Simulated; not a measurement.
Someone meant to run HF/3-21G run with an electronic-structure code on C$_{4}$H$_{12}$NbO$_{4}$ (SMILES C[O][Nb]([O]C)([O]C)[O]C), doublet, at a GFN2-xTB geometry (such geometries of metal compounds can be far from the true shape) (the multiplicity is a formal guess) (all electrons, no relativity).

Here is a job for the program.
Input:
```yaml
crystal:
  periodic: [false, false, false]
  atoms:
    - {symbol: Nb, position_ang: [-0.00010014, -0.00001672, -0.00002975]}
    - {symbol: O, position_ang: [-0.77362723, 0.93681835, 1.36106994]}
    - {symbol: C, position_ang: [-1.36449945, 1.02821864, 2.60422466]}
    - {symbol: H, position_ang: [-0.87395991, 1.81959867, 3.18906370]}
    - {symbol: H, position_ang: [-2.42998184, 1.28206009, 2.50654894]}
    - {symbol: H, position_ang: [-1.26956691, 0.07158215, 3.14287487]}
    - {symbol: O, position_ang: [0.39220978, -1.00049854, -1.47438572]}
    - {symbol: C, position_ang: [0.61344666, -1.15361193, -2.82735585]}
    - {symbol: H, position_ang: [0.68918110, -0.16848144, -3.31530240]}
    - {symbol: H, position_ang: [1.55000031, -1.70672920, -2.98821803]}
    - {symbol: H, position_ang: [-0.20635882, -1.72221480, -3.28978261]}
    - {symbol: O, position_ang: [0.14109028, -1.47313366, 1.06437307]}
    - {symbol: C, position_ang: [0.49392771, -2.78247860, 1.31633996]}
    - {symbol: H, position_ang: [0.76996877, -3.29021993, 0.37824452]}
    - {symbol: H, position_ang: [1.34425092, -2.82500522, 2.01227642]}
    - {symbol: H, position_ang: [-0.35347786, -3.31202645, 1.77495193]}
    - {symbol: O, position_ang: [0.23763835, 1.53636494, -0.95185612]}
    - {symbol: C, position_ang: [0.25946916, 2.90826325, -1.09251236]}
    - {symbol: H, position_ang: [-0.17323657, 3.38984836, -0.20096062]}
    - {symbol: H, position_ang: [1.29059784, 3.26491086, -1.22948598]}
    - {symbol: H, position_ang: [-0.32586518, 3.19860559, -1.97677878]}
basis:
  gaussian:
    orbitals: 3-21G.json
hamiltonian:
  xc: hf
magnetization: {spin_polarized: true, initial_magnetization: 1}
accuracy: tight
```
The basis file holds 3-21G in the JSON format of the Basis Set Exchange.

What the program printed (banner, timings and long lists left out):

```
Error: YAML parse error: error: line 31 column 1: unknown variant `tight`, expected one of low, medium, high
  --> <input>:31:1
   |
29 |   xc: hf
30 | magnetization: {spin_polarized: true, initial_magnetization: 1}
31 | accuracy: tight
   | ^ unknown variant `tight`, expected one of low, medium, high
```

**Question.** Find the mistake and give the fix.

**Answer.** accuracy has a value that isn't offered. The program stops before any SCF cycle: `Error: YAML parse error: error: line 31 column 1: unknown variant 'tight', expected one of low, medium, high`. Mend: low, medium or high.
```diff
 magnetization: {spin_polarized: true, initial_magnetization: 1}
-accuracy: tight
```
The mended run converges to -4191.29762 Eh.
